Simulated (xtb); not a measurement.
The xtb input:
```
$ xtb mol.xyz --gfn 2 --chrg 1 --opt vtight --json

# file mol.xyz
3

N      0.04786477     0.00219165     0.06267936
N      0.03265189     0.00619204    -1.06125468
H     -0.02201898    -0.02066643     1.11850561
```

Question: Give the HOMO-LUMO gap at the level GFN2-xTB run with xtb.

Answer: 5.16 eV

Question: Predict the total energy at the end of the optimisation from GFN2-xTB.

Answer: -5.7447 Eh
